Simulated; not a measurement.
The californium ion Cf3+, 95 electrons, occupied as [Rn] 5f9. All-electron calculation, scalar-relativistic Kohn-Sham, PBEsol, spin-polarised, spherical densities, finite nucleus; open shells are filled with parallel spins first (spin-orbit coupling, left out, can overturn this in heavy ions); Fermi nuclear charge, rms radius 5.84 fm (estimated from 0.836 A^(1/3) + 0.57 fm). Program: a radial shooting solver on a logarithmic mesh with Libxc functionals.

Local quantities along the radius. ELF = 1/(1 + alpha^2) is the electron localisation function; alpha = (tau - tau_W)/tau_unif compares the Pauli kinetic energy density with that of the uniform gas (summed over spins); -r V(r) is the screened charge that the Kohn-Sham potential of spin up presents (atomic units). tau is taken from the large components.

r (bohr)    ELF    alpha  -r V(r)
0.001517  0.999  0.02622    96.93
0.002072  0.999  0.03405    96.52
0.002831  0.998  0.04744    95.97
0.003867  0.995  0.07233    95.23
0.005283  0.985   0.1236    94.26
0.007218  0.945   0.2408    92.99
0.009861  0.785   0.5240    91.35
0.01347   0.461    1.081    89.24
0.0184    0.339    1.396    86.56
0.02514   0.537   0.9293    83.23
0.03407   0.736   0.5994    79.25
0.04655   0.660   0.7179    74.28
0.0636    0.368    1.310    68.40
0.08688   0.507   0.9865    61.67
0.1187    0.700   0.6543    54.16
0.1622    0.391    1.247    46.06
0.2215    0.481    1.038    37.77
0.3026    0.711   0.6378    29.75
0.4135    0.373    1.296    22.63
0.5648    0.489    1.022    16.62
0.7717    0.604   0.8101    11.62
1.054     0.435    1.139    7.907
1.429     0.540   0.9229    5.634
1.952     0.485    1.030    4.361
2.667     0.133    2.549    3.660
3.643     0.005    14.52    3.402
4.977     0.000    211.1    3.151

On this mesh the ELF has minima near r = 0.018, 0.064, 0.19, 0.48, 1.1 bohr, which separate the shells, and maxima near 0.040 (0.74), 0.12 (0.70), 0.30 (0.71), 0.66 (0.63), 1.7 (0.56).

Self-consistent cycle (total energy in hartree, residual of the potential): 1: -32874.49532, 3e+01; 2: -32900.38271, 1e+01; 3: -32904.27082, 2e+00; 4: -32903.47674, 1e+00; 5: -32903.73200, 3e-01; 6: -32903.76340, 7e-02; 7: -32903.76557, 3e-03; 8: -32903.76561, 4e-03; 9: -32903.76565, 3e-04; 10: -32903.76565, 2e-04; 11: -32903.76565, 7e-05; 12: -32903.76565, 7e-06; 13: -32903.76565, 9e-08; 14: -32903.76565, 2e-08.

Timing: the run behind this took 0.5 s of wall time on one thread (processor not recorded).
